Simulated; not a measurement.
Problem. All-electron atom: U31+ in [Kr] 4d10 4f14 5s1. Calculated with a radial shooting solver on a logarithmic mesh with Libxc functionals: Dirac Kohn-Sham, PBE, spin-unpolarised, spherical densities, finite nucleus; Fermi nuclear charge, rms radius 5.8571 fm. Some entries of the table are withheld. Estimate them.

orbital  occ.  eigenvalue (eV)  r(max) (bohr)
1s1/2       2        -116576.5       0.008131
2s1/2       2        -22512.88        0.04856
2p1/2       2        -21767.99        0.03463
2p3/2       4        -17937.26        0.04356
3s1/2       2        -6338.618            (1)
3p1/2       2        -5995.078         0.1267
3p3/2       4        -5109.435         0.1443
3d3/2       4              (2)         0.1109
3d5/2       6              (3)         0.1156
4s1/2       2        -2244.716         0.3037
4p1/2       2        -2088.308         0.2993
4p3/2       4        -1852.020         0.3329
4d3/2       4              (4)         0.3198
4d5/2       6              (5)         0.3294
4f5/2       6        -1226.170         0.2778
4f7/2       8        -1214.170         0.2819
5s1/2       1        -1080.384         0.6025

Solution. 
(1) 3s1/2 r(max) (bohr): 0.1369
(2) 3d3/2 eigenvalue (eV): -4558.033
(3) 3d5/2 eigenvalue (eV): -4377.748
(4) 4d3/2 eigenvalue (eV): -1600.482
(5) 4d5/2 eigenvalue (eV): -1556.135

The run behind this took 0.12 s (wall time) on one thread (processor not recorded).
